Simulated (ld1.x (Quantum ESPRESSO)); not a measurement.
# Building the TM potential for Dy (PBEsol, fully relativistic).

Dy, norm-conserving Troullier–Martins (Kleinman–Bylander form), made with ld1.x (Quantum ESPRESSO) 7.5 (PBEsol, fully relativistic). Core [Kr] 4d10, reference 4f10 5s2 5p6 5d0 6s2 6p0. Waves: 5p (bound): rc 2.50 bohr; 5d (bound, empty): rc 2.30 bohr; 4f (bound): rc 0.65 bohr; 5s (bound): rc 1.95 bohr. Local part: the s channel. Core correction: none.

Open shells are filled in proportion to 2j + 1 (rel_dist='average').

Occupied shells without a wave of their own: 6s. They enter only through the test configuration that unscreens the potential.

All-electron outer shells of the reference configuration (PBEsol, scalar-relativistic, ld1.x):

```json
{"shell": "4p", "level (eV)": "-291.28", "outermost node (bohr)": "0.28", "outermost maximum (bohr)": "0.51"}
{"shell": "4d", "level (eV)": "-152.89", "outermost node (bohr)": "0.26", "outermost maximum (bohr)": "0.53"}
{"shell": "5s", "level (eV)": "-48.96", "outermost node (bohr)": "0.63", "outermost maximum (bohr)": "1.16"}
{"shell": "5p", "level (eV)": "-25.38", "outermost node (bohr)": "0.67", "outermost maximum (bohr)": "1.33"}
{"shell": "6s", "level (eV)": "-3.76", "outermost node (bohr)": "1.57", "outermost maximum (bohr)": "3.48"}
{"shell": "4f", "level (eV)": "-3.15", "outermost node (bohr)": "–", "outermost maximum (bohr)": "0.54"}
{"shell": "5d", "level (eV)": "-1.19", "outermost node (bohr)": "0.76", "outermost maximum (bohr)": "2.11"}
{"shell": "6p", "level (eV)": "-1.14", "outermost node (bohr)": "1.93", "outermost maximum (bohr)": "4.76"}
```

(1) Does the generator finish with these settings?

Answers

(1) No. ld1.x (Quantum ESPRESSO) 7.5 stopped with "run_pseudo: Errors in PS-KS equation": the pseudo-atom solver did not find the valence states with the expected number of nodes, which is the usual sign of a ghost state. Before that it printed "Warning: n=4, l=3 expected 0 nodes, found 1".

Run time: the run behind this lasted 1.9 s of wall time on one thread (processor not recorded).
